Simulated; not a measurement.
`FC(F)(F)C1=CC(C(F)(F)F)=[O+][Zn-]([Cl])[O]1` + `C[O][Sn][CH3]` → `C[O][Zn][Cl]` + `[CH3][Sn-]1[O]C(C(F)(F)F)=CC(C(F)(F)F)=[O+]1`  (redistribution)

Gas-phase electronic energies from the program, PBE0-D4/def2-TZVP geometries. CCSD(T)/CBS is the MP2 limit (def2-TZVPP, def2-QZVPP) plus CCSD(T) − MP2 in def2-TZVPP, frozen cores. Functionals use def2-TZVPP. Elements past krypton have def2 core potentials. For Sn outer-core shells are correlated without core-valence functions, which leaves a few kJ/mol of doubt a bond. Scalar relativity is left out up to krypton. One conformer a species, not always the lowest.

| level | ΔE (kJ/mol) | difference from CCSD(T)/CBS |
| --- | --- | --- |
| r2SCAN-D4 | 11.4 | -1.7 |
| PBE0-D4 | 11.9 | -1.2 |
| CAM-B3LYP-D4 | 11.1 | -2.0 |
| ωB97X-V | 11.3 | -1.8 |
| PBE-QIDH | 15.7 | 2.6 |
| r2SCAN0 | 18.1 | 5.0 |
| LC-ωPBE | 11.3 | -1.8 |
| RPA@PBE/def2-TZVPP | 13.5 | 0.4 |
| HF/def2-SVP | 38.9 | 25.8 |
| MP2/CBS(def2) | 2.9 | -10.2 |
| CCSD(T)/CBS | 13.1 | 0 |

Largest T1 diagnostic among the species: 0.017.

From r2SCAN to r2SCAN0 (25 % exact exchange), in def2-TZVPP and without D4, ΔE moves by +5.7 kJ/mol. At CCSD(T), def2-SVP lies +20.9 kJ/mol from the extrapolated value and def2-TZVPP +3.1 kJ/mol.

Wall-clock times of runs on species here: PBE0-D4/def2-TZVP vibrational analysis (3 runs), 45 to 98 s each. They ran on 2 to 11 threads of AMD EPYC 7R13 or AMD EPYC 7R43, plus one NVIDIA H100 GPU for 2 of the runs. Shared hosts and GPUs; development build.
